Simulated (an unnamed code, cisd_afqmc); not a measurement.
Species: H₂SiO, charge 0, singlet. H2SiO (SMILES [SiH2]=O).
wB97X-D3(BJ)/def2-SVP geometry:
```xyz
4

O      0.7998     0.4076     0.6173
Si    -0.3231    -0.1646    -0.2493
H     -0.3158    -1.5332    -0.8327
H     -1.5596     0.5776    -0.6147
```

Total energies in cc-pV(T+d)Z, 12 correlated electrons, 6 frozen orbitals. UHF or UKS for unpaired electrons; spin-orbit terms are left out. Correlated methods leave the cores frozen. No relativity. AFQMC is phaseless with a CISD trial state; ± is one standard error, without the phaseless bias. Outlying blocks are dropped, and bars are widened where a walk drifts. Over all cases where full CI ran beside it in this data, AFQMC minus full CI had a median of +0.1 mEh and passed +0.4 mEh in a tenth of the cases. The T1 diagnostic of H2OSi (O=[SiH2], singlet) reaches 0.026 in the sets run.

```
method         program         energy (Eh)  minus AFQMC/CISD (mEh)
----------  ----------  ------------------  ----------------------
HF             unnamed          -364.98581             390.1 ± 0.4
MP2            unnamed          -365.34864              27.3 ± 0.4
CCSD           unnamed          -365.35856              17.4 ± 0.4
CCSD(T)        unnamed          -365.37459               1.3 ± 0.4
AFQMC/CISD  cisd_afqmc  -365.3759 ± 0.0004                     0.0
```

The unnamed code is a program for electronic structure.
